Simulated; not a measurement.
Reactions of H4MgOSi, SMILES `[MgH][O][SiH3]`.

Isolated molecules relaxed with PBE0-D4/def2-TZVP; ΔE leaves out vibrations. CBS: MP2 limit from def2 TZ/QZ plus the TZ coupled-cluster correction, frozen cores. This one scheme is used for every species. For Ge, Mg outer-core shells are correlated without core-valence functions, which leaves a few kJ/mol of doubt a bond. Scalar relativity is left out up to krypton. One conformer a species, not always the lowest.

(1) Order these by ΔE at CCSD(T)/CBS, lowest first. (An estimate is asked.)
A. `[MgH][O][SiH3]` + `B[SiH2]F` → `F[SiH2]B[SiH3]` + `[OH][MgH]`
B. `[MgH][O][SiH3]` + `CC1(Cl)C=C1` → `[SiH3]C1(Cl)C=C1` + `C[O][MgH]`
C. `[MgH][O][SiH3]` + `C=C(C)[SiH3]` → `C=C([SiH3])[SiH3]` + `C[O][MgH]`
D. `[MgH][O][SiH3]` + `O[Si](Cl)(Cl)Cl` → `[SiH3]O[Si](Cl)(Cl)Cl` + `[OH][MgH]`
E. `[MgH][O][SiH3]` + `C[CH2][GeH3]` → `C[CH]([SiH3])[GeH3]` + `[OH][MgH]`
F. `[MgH][O][SiH3]` + H₂S → `[MgH][SH]` + `O[SiH3]`
G. `[MgH][O][SiH3]` + `CNB(F)F` → `[F][Mg][O][SiH3]` + `CNBF`
H. `[MgH][O][SiH3]` + `CO[SiH2][Si](O)(O)F` → `[OH][Mg][O][SiH3]` + `CO[SiH2][SiH](O)F`

Largest T1 diagnostic: 0.013, for `F[SiH2]B[SiH3]`.

Answers

(1) G (-0.43 eV), H (+0.05 eV), D (+0.17 eV), F (+0.31 eV), E (+1.27 eV), A (+1.35 eV), C (+1.93 eV), B (+2.06 eV).

Wall times of runs on species here: PBE0-D4/def2-TZVP vibrational analysis (16 runs), 2.9 s to 3 min each. They ran on 2 to 4 threads of various AMD EPYC, Arm Neoverse and Intel Xeon processors (where recorded). Some shared hosts; development build.
